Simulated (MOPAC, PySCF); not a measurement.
C4H14N2Sn, SMILES `[CH2](C)[Sn]([CH2]C)([NH2])[NH2]`, neutral singlet in the gas phase. 

Z-matrix (Å, degrees):
```
Sn
N 1 2.0569
H 2 1.0209 1 112.97
H 2 1.0215 3 106.31 1 122.48
N 1 2.0691 2 109.06 3 82.27
H 5 1.0216 1 112.84 2 -81.09
H 5 1.0220 6 106.23 1 123.33
C 1 2.1611 2 106.23 3 -162.86
H 8 1.1032 1 107.00 2 -61.14
H 8 1.1035 9 106.60 1 116.21
C 8 1.5274 9 111.32 10 121.89
H 11 1.1019 8 111.26 9 61.61
H 11 1.1031 12 107.07 8 -122.39
H 11 1.1038 12 107.55 13 -114.76
C 1 2.1740 2 106.82 3 -42.78
H 15 1.1035 1 108.31 2 63.45
H 15 1.1036 16 106.61 1 114.58
C 15 1.5268 16 111.29 17 121.71
H 18 1.1032 15 111.75 16 -179.23
H 18 1.1033 19 106.99 15 122.56
H 18 1.1038 19 107.00 20 114.44
```
Charge 0, multiplicity 1.

All levels are single points at this geometry (r2SCAN-D4/def2-SVP); Pople sets use spherical d functions. Orbital energies aren't observables, and empty levels follow the basis.

```csv
level,HOMO (eV),LUMO (eV),gap (eV),dipole (D),"vertical IE, Delta-SCF (eV)"
PBE-D3(BJ)/def2-TZVP in PySCF,-5.43,-0.81,4.62,1.62,8.00
r2SCAN-D4/def2-TZVP in PySCF,-5.71,-0.39,5.32,1.68,–
B3LYP/6-311+G** (LANL2DZ on Sn) in PySCF,-6.64,-0.51,6.13,1.91,–
B3LYP/6-31G* (LANL2DZ on Sn) in PySCF,-6.25,0.62,6.87,1.90,8.26
B3LYP/LANL2DZ in PySCF,-6.24,0.50,6.74,2.32,–
BP86/6-31G* (LANL2DZ on Sn) in PySCF,-5.19,-0.09,5.10,1.80,–
M06-2X/6-31G* (LANL2DZ on Sn) in PySCF,-7.89,1.64,9.53,1.99,–
PBE/6-31G* (LANL2DZ on Sn) in PySCF,-5.08,-0.03,5.04,1.79,–
SVWN5/6-31G* (LANL2DZ on Sn) in PySCF,-5.17,-0.16,5.01,1.85,–
HF/6-31G* (LANL2DZ on Sn) in PySCF,-9.80,4.28,14.08,2.21,–
AM1 in MOPAC,-8.91,0.00,8.92,2.19,–
PM3 in MOPAC,-9.42,-0.27,9.15,1.65,–
PM6 in MOPAC,-9.27,0.58,9.85,2.64,–
```
